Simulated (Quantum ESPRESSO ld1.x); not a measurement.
Values are calculated unless marked as measured or tabulated.
All-electron atom: Es in [Rn] 5f10.5 7s2 7p0.5 (fractional occupations, a model configuration). Code: ld1.x of Quantum ESPRESSO 7.5. Model: Dirac Kohn-Sham, PBE, spin-unpolarised, spherical densities, point nucleus; open shells fill j = l - 1/2 first.

Radial electron density D(r) = 4 pi r^2 rho(r):

r (bohr)   D(r) (e/bohr)
0.0005997          18.93
0.0007094          23.35
0.0008392          28.70
0.0009927          35.09
0.001174           42.67
0.001389           51.55
0.001656           62.30
0.001959           73.94
0.002318           86.79
0.002742           100.6
0.003243           114.8
0.003837           128.7
0.004539           141.4
0.005369           151.7
0.006351           158.5
0.007513           161.0
0.008887           159.0
0.01051            153.3
0.01254            145.6
0.01483            140.1
0.01754            140.0
0.02075            147.7
0.02455            162.7
0.02904            180.4
0.03435            193.1
0.04064            193.8
0.04807            181.8
0.05686            165.6
0.06726            158.8
0.07957            168.8
0.09413            186.8
0.1122             191.5
0.1328             170.4
0.1571             138.8
0.1858             124.3
0.2198             134.1
0.26               143.8
0.3075             127.9
0.3638             91.88
0.4304             62.01
0.5091             51.14
0.6022             49.46
0.7124             44.37
0.8427             34.80
1.005              25.23
1.189              18.53
1.406              13.22
1.663              8.617
1.968              5.027
2.328              2.768
2.754              1.625
3.257              1.100
3.853             0.7895
4.558             0.5241
5.392             0.2980
6.378             0.1429
7.606            0.05569
8.997            0.01929
10.64           0.005616
12.59           0.001326
14.89          0.0002413

D(r) has 4 maxima, at r = 0.00757, 0.0378, 0.106, 0.258 bohr, and minima at 0.0162, 0.0662, 0.186 bohr, inside which lie 2.11, 10.77, 30.19 electrons.

The run behind this took 1.4 s of wall time on one thread (processor not recorded).
